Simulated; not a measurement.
Two structures of CH$_{5}$BS$_{2}$, singlet, reached by relaxing down either side of one saddle point (PBE0-D4/def2-TZVP). Energies are electronic, without zero-point energy. Computed with an electronic-structure code (basis: def2-TZVPP and def2-QZVPP); correlated methods freeze the cores. Extrapolation: Hartree–Fock as exp(−7.88 √X), correlation as X^−2.97. First:

B1  (-0.219, -0.023, -0.355)
S2  (0.548, 1.219, -1.410)
S3  (-1.601, -0.973, -1.003)
H4  (-1.681, -0.428, -2.229)
C5  (0.265, -0.314, 1.106)
H6  (1.479, 1.637, -0.536)
H7  (1.316, -0.618, 1.105)
H8  (-0.311, -1.094, 1.606)
H9  (0.204, 0.594, 1.715)
(Å)

Second:

```xyz
9
angstrom
B -1.0218 -0.6602 0.4235
S 1.1743 1.0239 -2.1295
S -2.2620 -0.7582 -0.6016
H -0.0051 0.3790 -2.1064
C 0.1551 -0.5650 1.3825
H 0.5962 2.1966 -1.8287
H 1.0037 -0.0954 0.8763
H 0.4614 -1.5570 1.7251
H -0.1018 0.0363 2.2587
```

Which bonds change from the first to the second?

CH₅BS₂ ([CH3][B]([SH])[SH]) → CH₃BS ([CH3][B][S]) + H₂S; bonds formed: S2–H4; bonds broken: B1–S2, S3–H4.

Give the saddle point's structure and its height above each. (Judge from chemistry; the value comes from the calculation.)

The calculation gives: 184.4 kJ/mol above the first and 84.8 kJ/mol above the second (CCSD(T) at an estimated basis limit (MP2 extrapolated from triple and quadruple zeta, plus CCSD(T) − MP2 in triple zeta)).
```xyz
9
angstrom
B -0.3638 -0.2979 -0.1662
S 0.7229 0.7564 -1.5682
S -1.8025 -0.7305 -0.9907
H -0.6036 0.3252 -2.0528
C 0.3055 -0.4730 1.2239
H 0.2949 1.9679 -1.1700
H 1.2575 -1.0072 1.1376
H -0.3439 -1.0333 1.8986
H 0.5331 0.4923 1.6879
```

T1 diagnostic: at most 0.017.

Labels in which every atom is bracketed show which atoms are joined, not bond orders.

For scale, one of the runs: CCSD(T)/def2-TZVPP, 216 basis functions, launched by `dft run in.yaml --threads 4 --pin off --events-out ev --progress --plain --max-ram 9574MiB`. Hardware: 4 CPU threads of an Arm Neoverse V2, shared host. Wall time 38 s; peak host memory 3 GiB.
